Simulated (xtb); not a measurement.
C4H8O2, charge +2, singlet, at a GFN2-xTB geometry of the parent state (a state made from the parent by changing its charge); GFN1-xTB run with xtb 6.7.1.

The xtb input:
```
$ xtb mol.xyz --gfn 1 --chrg 2 --uhf 0 --json

# file mol.xyz
14

C      1.24838121     0.56633122     0.05490556
C      0.95109126    -0.88057717     0.44967831
O     -0.15829135    -1.41723176    -0.19263771
C     -1.10562953    -0.50305209    -0.63774859
C     -1.09384294     0.81729805     0.13316473
O      0.15829135     1.41723176     0.19263771
H      2.07764636     0.99644659     0.62759449
H      1.55719393     0.55712742    -1.01008607
H      1.79779810    -1.55014425     0.26147632
H      0.76493273    -0.88889739     1.54280820
H     -0.89358449    -0.26296187    -1.69937506
H     -2.08246681    -0.99858341    -0.60791300
H     -1.79297765     1.55228106    -0.28115781
H     -1.42854218     0.59473184     1.16665293
```

The log (banner, timings and long lists left out):

```
   ID    Z sym.   atoms
    1    6 C      1, 2, 4, 5
    2    8 O      3, 6
    3    1 H      7-14

           -------------------------------------------------
          |                Calculation Setup                |
           -------------------------------------------------

           -------------------------------------------------
          |                 G F N 1 - x T B                 |
           -------------------------------------------------

          ...................................................
          :                      SETUP                      :
          :.................................................:
          :  # basis functions                  40          :
          :  # atomic orbitals                  40          :
          :  # shells                           28          :
          :  # electrons                        34          :
          :  # halogen bonds                     0          :
          :  max. iterations                   250          :
          :  Hamiltonian                  GFN1-xTB          :
          :  restarted?                      false          :
          :  GBSA solvation                  false          :
          :  PC potential                    false          :
          :  electronic temp.          300.0000000     K    :
          :  accuracy                    1.0000000          :
          :  -> integral cutoff          0.2500000E+02      :
          :  -> integral neglect         0.1000000E-07      :
          :  -> SCF convergence          0.1000000E-05 Eh   :
          :  -> wf. convergence          0.2000000E-04 e    :
          :  Broyden damping             0.4000000          :
          :  net charge                          2          :
          :  unpaired electrons                  0          :
          ...................................................

 iter      E             dE          RMSdq      gap      omega  full diag
   1    -20.9956509 -0.209957E+02  0.689E+00    1.05       0.0  T
   2    -21.0505786 -0.549278E-01  0.423E+00    0.90       1.0  T
   3    -21.0505554  0.232388E-04  0.102E+00    0.92       1.0  T
   4    -21.0516993 -0.114392E-02  0.732E-02    0.90       1.0  T
   5    -21.0517488 -0.494642E-04  0.798E-03    0.90       3.3  T
   6    -21.0517491 -0.349020E-06  0.319E-03    0.90       8.4  T
   7    -21.0517493 -0.147469E-06  0.156E-04    0.90     170.9  T
   8    -21.0517493 -0.812612E-10  0.817E-05    0.90     327.1  T

   *** convergence criteria satisfied after 8 iterations ***

         :::::::::::::::::::::::::::::::::::::::::::::::::::::
         ::                     SUMMARY                     ::
         :::::::::::::::::::::::::::::::::::::::::::::::::::::
         :: total energy             -20.872647410249 Eh    ::
         :: gradient norm              0.083971564611 Eh/a0 ::
         :: HOMO-LUMO gap              0.904753932945 eV    ::
         ::.................................................::
         :: SCC energy               -21.051749262738 Eh    ::
         :: -> electrostatic           0.480908745604 Eh    ::
         :: repulsion energy           0.183725773475 Eh    ::
         :: dispersion energy         -0.004623920985 Eh    ::
         :: halogen bond corr.         0.000000000000 Eh    ::
         :: add. restraining           0.000000000000 Eh    ::
         :: total charge               2.000000000008 e     ::
         :::::::::::::::::::::::::::::::::::::::::::::::::::::

           -------------------------------------------------
          |                Property Printout                |
           -------------------------------------------------

    * Orbital Energies and Occupations

         #    Occupation            Energy/Eh            Energy/eV
      -------------------------------------------------------------
         1        2.0000           -1.2702461             -34.5652
       ...           ...                  ...                  ...
         5        2.0000           -1.1286857             -30.7131
         6        2.0000           -1.0827226             -29.4624
         7        2.0000           -1.0691304             -29.0925
         8        2.0000           -1.0552198             -28.7140
         9        2.0000           -1.0493090             -28.5532
        10        2.0000           -1.0428392             -28.3771
        11        2.0000           -1.0300134             -28.0281
        12        2.0000           -0.9766572             -26.5762
        13        2.0000           -0.9749544             -26.5299
        14        2.0000           -0.9581190             -26.0717
        15        2.0000           -0.9442989             -25.6957
        16        2.0000           -0.9138549             -24.8673
        17        2.0000           -0.9055807             -24.6421 (HOMO)
        18                         -0.8723316             -23.7374 (LUMO)
        19                         -0.5518902             -15.0177
        20                         -0.5364253             -14.5969
        21                         -0.5331595             -14.5080
        22                         -0.5162757             -14.0486
        23                         -0.4917087             -13.3801
        24                         -0.4792602             -13.0413
        25                         -0.4784403             -13.0190
        26                         -0.4623795             -12.5820
        27                         -0.3888058             -10.5799
        28                         -0.3876723             -10.5491
       ...                                ...                  ...
        40                         -0.0389895              -1.0610
      -------------------------------------------------------------
                  HL-Gap            0.0332491 Eh            0.9048 eV
             Fermi-level           -0.8889561 Eh          -24.1897 eV

  Mulliken/CM5 charges         n(s)   n(p)   n(d)
     1C     0.19985  0.12420   1.041  2.759  0.000
     2C     0.19986  0.12421   1.041  2.759  0.000
     3O    -0.25732 -0.36058   1.692  4.566  0.000
     4C     0.19986  0.12421   1.041  2.759  0.000
     5C     0.19985  0.12420   1.041  2.759  0.000
     6O    -0.25734 -0.36061   1.692  4.566  0.000
     7H     0.18833  0.25162   0.812  0.000  0.000
     8H     0.24047  0.30447   0.760  0.000  0.000
     9H     0.18833  0.25162   0.812  0.000  0.000
    10H     0.24048  0.30448   0.760  0.000  0.000
    11H     0.24048  0.30448   0.760  0.000  0.000
    12H     0.18833  0.25162   0.812  0.000  0.000
    13H     0.18833  0.25162   0.812  0.000  0.000
    14H     0.24047  0.30447   0.760  0.000  0.000

Wiberg/Mayer (AO) data.
largest (>0.10) Wiberg bond orders for each atom

 ---------------------------------------------------------------------------
     #   Z sym  total        # sym  WBO       # sym  WBO       # sym  WBO
 ---------------------------------------------------------------------------
     1   6 C    3.869 --     6 O    1.034     2 C    0.960     7 H    0.905
                             8 H    0.748
     2   6 C    3.869 --     3 O    1.034     1 C    0.960     9 H    0.905
                            10 H    0.748
     3   8 O    2.427 --     4 C    1.034     2 C    1.034
     4   6 C    3.869 --     3 O    1.034     5 C    0.960    12 H    0.905
                            11 H    0.748
     5   6 C    3.869 --     6 O    1.034     4 C    0.960    13 H    0.905
                            14 H    0.748
     6   8 O    2.427 --     5 C    1.034     1 C    1.034
     7   1 H    0.967 --     1 C    0.905
     8   1 H    0.943 --     1 C    0.748
     9   1 H    0.967 --     2 C    0.905
    10   1 H    0.943 --     2 C    0.748
    11   1 H    0.943 --     4 C    0.748
    12   1 H    0.967 --     4 C    0.905
    13   1 H    0.967 --     5 C    0.905
    14   1 H    0.943 --     5 C    0.748
 ---------------------------------------------------------------------------

Topologies differ in total number of bonds
Writing topology from bond orders to xtbtopo.mol

 dipole moment from electron density (au)
     X       Y       Z
  -0.0000  -0.0001  -0.0000  total (Debye):    0.000

           -------------------------------------------------
          | TOTAL ENERGY              -20.872647410249 Eh   |
          | GRADIENT NORM               0.083971564611 Eh/α |
          | HOMO-LUMO GAP               0.904753932945 eV   |
           -------------------------------------------------

normal termination of xtb
```
